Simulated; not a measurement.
**Molecular dynamics of Si8H2F**

input.yaml

```yaml
crystal:
  lattice:
    - [7.67918, 0.0, 0.0]
    - [3.83959, 6.650365, 0.0]
    - [0.0, 0.0, 18.418765]
  atoms:
    - { symbol: H, position: [0.1666667, 0.1666667, 0.0542925] }
    - { symbol: H, position: [0.6666667, 0.1666667, 0.0542925] }
    - { symbol: H, position: [0.1666667, 0.6666667, 0.0542925] }
    - { symbol: H, position: [0.6666667, 0.6666667, 0.0542925] }
    - { symbol: Si, position: [0.1666667, 0.1666667, 0.1357311] }
    - { symbol: Si, position: [0.6666667, 0.1666667, 0.1357311] }
    - { symbol: Si, position: [0.1666667, 0.6666667, 0.1357311] }
    - { symbol: Si, position: [0.6666667, 0.6666667, 0.1357311] }
    - { symbol: Si, position: [-0.1666667, 0.3333333, 0.178283] }
    - { symbol: Si, position: [0.3333333, 0.3333333, 0.178283] }
    - { symbol: Si, position: [-0.1666667, 0.8333333, 0.178283] }
    - { symbol: Si, position: [0.3333333, 0.8333333, 0.178283] }
    - { symbol: Si, position: [-0.1666667, 0.3333333, 0.3059386] }
    - { symbol: Si, position: [0.3333333, 0.3333333, 0.3059386] }
    - { symbol: Si, position: [-0.1666667, 0.8333333, 0.3059386] }
    - { symbol: Si, position: [0.3333333, 0.8333333, 0.3059386] }
    - { symbol: Si, position: [0.0, 0.0, 0.3484905] }
    - { symbol: Si, position: [0.5, 0.0, 0.3484905] }
    - { symbol: Si, position: [0.0, 0.5, 0.3484905] }
    - { symbol: Si, position: [0.5, 0.5, 0.3484905] }
    - { symbol: F, position: [0.3427015, 0.8334786, 0.5990992] }
    - { symbol: F, position: [0.453824, 0.6200167, 0.6018139] }
basis:
  ecutwfc: 420.0
kpoints:
  mp_grid: { grid: [2, 2, 1] }
hamiltonian:
  xc: pbe
  pseudopotentials: { kind: paw, paw: { folder: soft_1 } }
scf:
  occupations: { method: fermi_dirac, width: 0.02 }
  lower_state_search: "off"
md:
  timestep: 0.5
  n_steps: 40
  ensemble: nve
  initial_velocities: zero
  seed: 930991
  initial_site_velocities:
    - { site: 20, velocity: [0.009162, 0.0, -0.010918] }
    - { site: 21, velocity: [0.009162, 0.0, -0.010918] }
  constraints: [{ sites: [0, 1, 2, 3, 4, 5, 6, 7] }]
```

Run as:

```bash
$ dft run input.yaml --threads 1 --pin off --max-ram 3072MiB --backend cpu --events-out ev --progress --plain --runs-dir out
```

It starts from an unrelaxed structure (largest force component 1.66 eV/Å).

Output, in part (step lines):

```
md step     0: t =     0.00 fs  T =   221.0 K  F+E_penalty+E_count = -11840.84767942 eV  E_kin = 0.400002 eV  conserved = -11840.44767768 eV  (42 SCF iters)
md step     1: t =     0.50 fs  T =   221.5 K  F+E_penalty+E_count = -11840.84844653 eV  E_kin = 0.400768 eV  conserved = -11840.44767806 eV  (9 SCF iters)
md step     2: t =     1.00 fs  T =   222.5 K  F+E_penalty+E_count = -11840.85035619 eV  E_kin = 0.402677 eV  conserved = -11840.44767938 eV  (10 SCF iters)
md step     3: t =     1.50 fs  T =   224.2 K  F+E_penalty+E_count = -11840.85338826 eV  E_kin = 0.405707 eV  conserved = -11840.44768142 eV  (11 SCF iters)
md step     4: t =     2.00 fs  T =   226.5 K  F+E_penalty+E_count = -11840.85750815 eV  E_kin = 0.409824 eV  conserved = -11840.44768422 eV  (11 SCF iters)
md step     5: t =     2.50 fs  T =   229.3 K  F+E_penalty+E_count = -11840.86266744 eV  E_kin = 0.414979 eV  conserved = -11840.44768810 eV  (3 SCF iters)
md step     6: t =     3.00 fs  T =   232.7 K  F+E_penalty+E_count = -11840.86880492 eV  E_kin = 0.421113 eV  conserved = -11840.44769220 eV  (3 SCF iters)
md step     7: t =     3.50 fs  T =   236.6 K  F+E_penalty+E_count = -11840.87584827 eV  E_kin = 0.428151 eV  conserved = -11840.44769706 eV  (4 SCF iters)
md step     8: t =     4.00 fs  T =   240.9 K  F+E_penalty+E_count = -11840.88371472 eV  E_kin = 0.436012 eV  conserved = -11840.44770310 eV  (3 SCF iters)
md step     9: t =     4.50 fs  T =   245.7 K  F+E_penalty+E_count = -11840.89231345 eV  E_kin = 0.444605 eV  conserved = -11840.44770860 eV  (3 SCF iters)
md step    10: t =     5.00 fs  T =   250.8 K  F+E_penalty+E_count = -11840.90154723 eV  E_kin = 0.453832 eV  conserved = -11840.44771479 eV  (13 SCF iters)
md step    11: t =     5.50 fs  T =   256.2 K  F+E_penalty+E_count = -11840.91131361 eV  E_kin = 0.463591 eV  conserved = -11840.44772218 eV  (5 SCF iters)
md step    12: t =     6.00 fs  T =   261.8 K  F+E_penalty+E_count = -11840.92150753 eV  E_kin = 0.473778 eV  conserved = -11840.44772939 eV  (4 SCF iters)
md step    13: t =     6.50 fs  T =   267.6 K  F+E_penalty+E_count = -11840.93202275 eV  E_kin = 0.484286 eV  conserved = -11840.44773640 eV  (3 SCF iters)
md step    14: t =     7.00 fs  T =   273.5 K  F+E_penalty+E_count = -11840.94275363 eV  E_kin = 0.495011 eV  conserved = -11840.44774288 eV  (6 SCF iters)
md step    15: t =     7.50 fs  T =   279.5 K  F+E_penalty+E_count = -11840.95359677 eV  E_kin = 0.505847 eV  conserved = -11840.44774932 eV  (5 SCF iters)
md step    16: t =     8.00 fs  T =   285.5 K  F+E_penalty+E_count = -11840.96445233 eV  E_kin = 0.516697 eV  conserved = -11840.44775488 eV  (4 SCF iters)
md step    17: t =     8.50 fs  T =   291.5 K  F+E_penalty+E_count = -11840.97522563 eV  E_kin = 0.527466 eV  conserved = -11840.44775962 eV  (3 SCF iters)
md step    18: t =     9.00 fs  T =   297.3 K  F+E_penalty+E_count = -11840.98582789 eV  E_kin = 0.538063 eV  conserved = -11840.44776461 eV  (3 SCF iters)
md step    19: t =     9.50 fs  T =   303.0 K  F+E_penalty+E_count = -11840.99617734 eV  E_kin = 0.548409 eV  conserved = -11840.44776855 eV  (4 SCF iters)
md step    20: t =    10.00 fs  T =   308.6 K  F+E_penalty+E_count = -11841.00619987 eV  E_kin = 0.558427 eV  conserved = -11840.44777246 eV  (15 SCF iters)
md step    21: t =    10.50 fs  T =   313.9 K  F+E_penalty+E_count = -11841.01582946 eV  E_kin = 0.568053 eV  conserved = -11840.44777649 eV  (6 SCF iters)
md step    22: t =    11.00 fs  T =   319.0 K  F+E_penalty+E_count = -11841.02500851 eV  E_kin = 0.577229 eV  conserved = -11840.44777936 eV  (5 SCF iters)
md step    23: t =    11.50 fs  T =   323.8 K  F+E_penalty+E_count = -11841.03368789 eV  E_kin = 0.585907 eV  conserved = -11840.44778050 eV  (5 SCF iters)
md step    24: t =    12.00 fs  T =   328.3 K  F+E_penalty+E_count = -11841.04182694 eV  E_kin = 0.594047 eV  conserved = -11840.44778041 eV  (4 SCF iters)
md step    25: t =    12.50 fs  T =   332.4 K  F+E_penalty+E_count = -11841.04939317 eV  E_kin = 0.601613 eV  conserved = -11840.44778064 eV  (3 SCF iters)
md step    26: t =    13.00 fs  T =   336.3 K  F+E_penalty+E_count = -11841.05636197 eV  E_kin = 0.608581 eV  conserved = -11840.44778096 eV  (3 SCF iters)
md step    27: t =    13.50 fs  T =   339.8 K  F+E_penalty+E_count = -11841.06271623 eV  E_kin = 0.614935 eV  conserved = -11840.44778123 eV  (5 SCF iters)
md step    28: t =    14.00 fs  T =   343.0 K  F+E_penalty+E_count = -11841.06844583 eV  E_kin = 0.620665 eV  conserved = -11840.44778093 eV  (4 SCF iters)
md step    29: t =    14.50 fs  T =   345.8 K  F+E_penalty+E_count = -11841.07354713 eV  E_kin = 0.625768 eV  conserved = -11840.44777902 eV  (3 SCF iters)
md step    30: t =    15.00 fs  T =   348.3 K  F+E_penalty+E_count = -11841.07802234 eV  E_kin = 0.630245 eV  conserved = -11840.44777688 eV  (13 SCF iters)
md step    31: t =    15.50 fs  T =   350.4 K  F+E_penalty+E_count = -11841.08187903 eV  E_kin = 0.634104 eV  conserved = -11840.44777467 eV  (8 SCF iters)
md step    32: t =    16.00 fs  T =   352.2 K  F+E_penalty+E_count = -11841.08512949 eV  E_kin = 0.637356 eV  conserved = -11840.44777315 eV  (4 SCF iters)
md step    33: t =    16.50 fs  T =   353.7 K  F+E_penalty+E_count = -11841.08779024 eV  E_kin = 0.640017 eV  conserved = -11840.44777343 eV  (3 SCF iters)
md step    34: t =    17.00 fs  T =   354.8 K  F+E_penalty+E_count = -11841.08988152 eV  E_kin = 0.642109 eV  conserved = -11840.44777272 eV  (3 SCF iters)
md step    35: t =    17.50 fs  T =   355.7 K  F+E_penalty+E_count = -11841.09142655 eV  E_kin = 0.643656 eV  conserved = -11840.44777075 eV  (6 SCF iters)
md step    36: t =    18.00 fs  T =   356.2 K  F+E_penalty+E_count = -11841.09245135 eV  E_kin = 0.644683 eV  conserved = -11840.44776858 eV  (3 SCF iters)
md step    37: t =    18.50 fs  T =   356.5 K  F+E_penalty+E_count = -11841.09298409 eV  E_kin = 0.645219 eV  conserved = -11840.44776548 eV  (3 SCF iters)
md step    38: t =    19.00 fs  T =   356.6 K  F+E_penalty+E_count = -11841.09305481 eV  E_kin = 0.645293 eV  conserved = -11840.44776189 eV  (5 SCF iters)
md step    39: t =    19.50 fs  T =   356.4 K  F+E_penalty+E_count = -11841.09269502 eV  E_kin = 0.644936 eV  conserved = -11840.44775902 eV  (4 SCF iters)
md step    40: t =    20.00 fs  T =   356.0 K  F+E_penalty+E_count = -11841.09193735 eV  E_kin = 0.644181 eV  conserved = -11840.44775643 eV  (13 SCF iters)
```

All steps were run. The conserved energy stayed within 0.0047 meV per atom of its start (net change -0.0035 meV per atom), so the integration is sound. A run of 0.02 ps of so small a system gives no equilibrium averages. Limits of this set-up: coarse k mesh, slab without dipole correction, no dispersion correction for a molecule that may bind weakly.

Mean squared displacements from the first frame to the last: H 0.00 Å², Si 0.00 Å², F 0.09 Å².

Last frame:

```xyz
22
Lattice="7.6792 0.0000 0.0000 3.8396 6.6504 0.0000 0.0000 0.0000 18.4188" Properties=species:S:1:pos:R:3
H 1.920 1.108 1.000
H 5.759 1.108 1.000
H 3.840 4.434 1.000
H 7.679 4.434 1.000
Si 1.920 1.108 2.500
Si 5.759 1.108 2.500
Si 3.840 4.434 2.500
Si 7.679 4.434 2.500
Si 0.000 2.217 3.270
Si 3.840 2.217 3.270
Si 1.920 5.542 3.270
Si 5.759 5.541 3.270
Si 0.000 2.217 5.680
Si 3.839 2.217 5.680
Si 1.920 5.542 5.681
Si 5.759 5.542 5.681
Si 0.000 0.000 6.374
Si 3.839 0.000 6.374
Si 1.920 3.325 6.373
Si 5.760 3.325 6.373
F 6.013 5.643 10.810
F 6.051 4.023 10.867
```

Run time: 13 min on 1 thread of Intel(R) Xeon(R) Platinum 8375C CPU @ 2.90GHz (Ice Lake), on a shared host, peak memory 1.2 GiB.
